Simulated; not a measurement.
`[SiH3]C1=NC1` + H₂Te → `[TeH]C1=NC1` + SiH₄ at 500 K and 1 bar (substitution at a C–Si bond).

Computed with an electronic-structure code on PBE0-D4/def2-TZVP structures; ΔE is electronic, products minus reactants. CBS: MP2 limit from def2 TZ/QZ plus the TZ coupled-cluster correction, frozen cores. This one scheme is used for every species. def2 core potentials past Kr. For Te outer-core shells are correlated without core-valence functions, which leaves a few kJ/mol of doubt a bond.

```tsv
species	CCSD(T)/CBS energy (Eh)	H − E (kJ/mol)	S (J/(mol·K))
`[SiH3]C1=NC1`	-422.80550	197.0	356.6
H₂Te	-268.91024	48.9	247.6
`[TeH]C1=NC1`	-400.24331	144.8	354.9
SiH₄	-291.46306	102.4	230.9
```

H − E and S are ideal-gas, rigid-rotor, harmonic terms from PBE0-D4/def2-TZVP. 1 Eh = 2625.50 kJ/mol, R = 8.31446 J/(mol·K).

Problem. By hand: ΔE, ΔH, ΔS and ΔG.

Solution. ΔE = (-400.24331) + (-291.46306) − (-422.80550) − (-268.91024) = 0.00937 Eh = 24.6 kJ/mol. Δ(H − E) = 144.8 + 102.4 − 197.0 − 48.9 = 1.3, so ΔH = 25.9 kJ/mol. ΔS = 354.9 + 230.9 − 356.6 − 247.6 = -18.4 J/(mol·K). ΔG = 25.9 − 500 × (-18.4)/1000 = 35.1 kJ/mol.

Problem. By hand: the equilibrium constant, and the temperature at which ΔG would vanish if ΔH and ΔS stayed fixed.

Solution. log₁₀ K = −ΔG/(RT ln 10) = -3.7. ΔH and −TΔS have one sign here, so there is no such temperature.

TΔS isn't small against ΔH here. A doubt of 5 kJ/mol in ΔE shifts log₁₀ K by 0.5 here. These are equilibria of isolated gas molecules and say nothing of rates. Largest T1 diagnostic: 0.012 (customary marks: 0.02 for closed shells, 0.045 for open ones).

Wall-clock times of runs on species here (3 to 9 atoms): PBE0-D4/def2-TZVP relaxation (4 runs), 1.4 to 23 s each; PBE0-D4/def2-TZVP vibrational analysis (4 runs), 1.5 to 93 s each. They ran on 2 threads of Intel Xeon 6975P-C or Intel Xeon at 2.6 GHz (where recorded). Some hosts were shared, so the times are rough. The program was a development build.
